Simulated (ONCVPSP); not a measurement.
**radium: excitation energies, all-electron against ONCV**

- Element: Ra (Z = 88)
- Generator: ONCVPSP 4.0.1
- Type: optimised norm-conserving Vanderbilt (ONCV)
- Functional: LDA (Perdew-Wang 92)
- Relativity: scalar-relativistic
- Frozen core: [Xe] 4f14 5d10
- Valence charge: 10
- Reference configuration: 6s2 6p6 7s2
- Partial waves: 6s+7s: rc 2.75 bohr, ncon 4, nbas 7, qcut 4.9 1/bohr, 2 projectors; 6p: rc 2.00 bohr, ncon 4, nbas 9, qcut 3.8 1/bohr, 2 projectors, debl 1 Ha; d scattering state at 0.16 Ha: rc 2.65 bohr, ncon 4, nbas 8, qcut 3.1 1/bohr, 2 projectors, debl 1.9 Ha
- Local potential: polynomial inside 1.35 bohr (lpopt 5, dvloc0 0 Ha)
- Core correction: polynomial model core, fcfact 0.3

In the d channel the program set the typed energies aside and used 0.050, 1.950 Ha.

Energies are relative to the spin-unpolarised reference configuration 6s2 6p6 7s2; without spin polarisation the order of configurations can differ from experiment.

| valence configuration | charge | ΔE all-electron (eV) | error AE − PS (meV) |
| --- | --- | --- | --- |
| 6s2 6p6 7s0 | +2 | 15.993 | -5.7 |
| 6s2 6p6 6d1 7s1 | 0 | 2.009 | -5.3 |

Q: What are ΔE and the potential's error for 6s2 6p6 7s1.5?

A: ΔE = 2.253 eV all-electron; the error (AE − PS) is -0.4 meV.

Q: What are ΔE and the potential's error for 6s2 6p6 7s1?

A: ΔE = 5.642 eV all-electron; the error (AE − PS) is -1.3 meV.

Levels in the configuration 6s2 6p6 6d1 7s1:

```
level  all-electron (eV)  pseudo (eV)
   6s            -34.711      -34.756
   6p            -16.275      -16.284
   7s             -3.274       -3.277
   6d             -1.243       -1.241
```

Note: ghosts flagged at negative energy: s at -121.1 eV; GHOST(+) flagged for p at 21.9 eV, d at 78.1 eV. A true bound ghost makes a file unfit for plane-wave use.

The ONCVPSP run behind this needed 5.9 s (wall time) on one thread (processor not recorded).
